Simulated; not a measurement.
Results of a calculation; reference values are marked as such.
All-electron atom: Sg V in [Rn] 5f14 6d2 (the NIST ground configuration). Level of theory: non-relativistic Kohn-Sham, LDA (Slater exchange, Perdew-Wang correlation), spin-unpolarised, spherical densities, point nucleus; relativity is left out, which matters for an element this heavy (a radial shooting solver on a logarithmic mesh with Libxc functionals).

Unscreened Slater integrals over Kohn-Sham orbitals (eV). Empty in this configuration: 7s.

integral,value
"F0(6d,6d)",13.334
"F2(6d,6d)",7.2546
"F4(6d,6d)",4.9080
"F0(6d,6p)",14.769
"F2(6d,6p)",7.6837
"G1(6d,6p)",9.2334
"G3(6d,6p)",5.8221
"F0(6d,5f)",16.497
"F2(6d,5f)",4.9356
"F4(6d,5f)",2.4600
"G1(6d,5f)",1.7364
"G3(6d,5f)",1.5543
"G5(6d,5f)",1.2495
"F0(6d,6s)",15.190
"G2(6d,6s)",6.5393
"F0(6d,7s)",9.9419
"G2(6d,7s)",2.0728
"F0(6p,6p)",17.001
"F2(6p,6p)",9.3797
"F0(6p,5f)",20.214
"F2(6p,5f)",7.6071
"G2(6p,5f)",3.3122
"G4(6p,5f)",2.6888
"F0(6p,6s)",17.731
"G1(6p,6s)",12.342
"F0(6p,7s)",10.396
"G1(6p,7s)",0.88479
"F0(5f,5f)",30.250
"F2(5f,5f)",15.352
"F4(5f,5f)",10.187
"F6(5f,5f)",7.5494
"F0(5f,6s)",21.695
"G3(5f,6s)",3.7552
"F0(5f,7s)",11.074
"G3(5f,7s)",0.48999
"F0(6s,6s)",18.596
"F0(6s,7s)",10.532
"G0(6s,7s)",0.55901
"F0(7s,7s)",8.6101

Derived for the open shells (J is the average intra-shell exchange parameter used in DFT+U). 6d: Racah B = F2/49 - 5 F4/441 = 0.09241 eV, C = 35 F4/441 = 0.3895 eV, C/B = 4.22, F4/F2 = 0.677, J = (F2 + F4)/14 = 0.8688 eV.

Cost: the calculation behind this needed 0.17 s of wall time on one thread (processor not recorded).
